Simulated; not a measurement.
Species: Md42+. Configuration: [Xe] 4f3 6s2 (not the ground configuration).

Calculated with a radial shooting solver on a logarithmic mesh with Libxc functionals: scalar-relativistic Kohn-Sham, BLYP, spin-polarised, spherical densities, point nucleus; open shells are filled with parallel spins first (spin-orbit coupling, left out, can overturn this in heavy ions).

Energy parts (Ry):
| part | energy |
|---|---|
| total | -68917.9374 |
| kinetic | 85867.8701 |
| electron-nucleus | -170575.2001 |
| Hartree | 16746.4732 |
| exchange-correlation | -957.0806 |

Orbitals (lengths in bohr, moments of r in powers of bohr; <r^-3> diverges for s and p1/2):
orbital  occ.  eigenvalue (Ry)  <1/r>  <r^-3>      <r^2>
1s up       1        -10922.03  148.2       -  0.0001975
1s down     1        -10922.03  148.2       -  0.0001975
2s up       1        -2233.431  34.90       -   0.002918
2s down     1        -2233.415  34.90       -   0.002918
2p up       3        -1809.593  27.26   71510   0.002777
2p down     3        -1809.576  27.26   71510   0.002777
3s up       1        -684.5801  12.75       -    0.01862
3s down     1        -684.1682  12.76       -    0.01861
3p up       3        -569.1550  10.66   18210    0.02081
3p down     3        -568.6987  10.66   18240    0.02079
3d up       5        -485.1565  9.754    1833    0.01744
3d down     5        -484.7991  9.760    1835    0.01742
4s up       1        -274.3357  5.848       -    0.07851
4s down     1        -273.7526  5.842       -    0.07861
4p up       3        -234.4155  5.053    5699    0.09170
4p down     3        -233.8952  5.046    5682    0.09186
4d up       5        -201.6004  4.631   556.6    0.09433
4d down     5        -201.0844  4.623   554.5    0.09455
4f up       3        -171.7894  4.343   137.0    0.08029
4f down     0        -171.1561  4.338   136.7    0.08057
5s up       1        -138.7760  3.098       -     0.2565
5s down     1        -138.5942  3.093       -     0.2571
5p up       3        -122.6329  2.749    2148     0.3008
5p down     3        -122.4885  2.745    2141     0.3015
5d up       0        -108.2969  2.531   209.3     0.3307
5d down     0        -108.1630  2.527   208.6     0.3315
6s up       1        -83.70381  1.893       -     0.6655
6s down     1        -83.62950  1.892       -     0.6666
6p up       0        -75.84663  1.717    1022     0.7700
6p down     0        -75.78295  1.715    1019     0.7713
7s up       0        -56.42218  1.267       -      1.463
7s down     0        -56.38494  1.266       -      1.464

The highest occupied level is 6s down at -1137.8 eV. The configuration is held as typed, so some empty levels lie below it. Spin moment in Bohr magnetons: 3.

The run behind this took 0.39 s of wall time on one thread (processor not recorded).
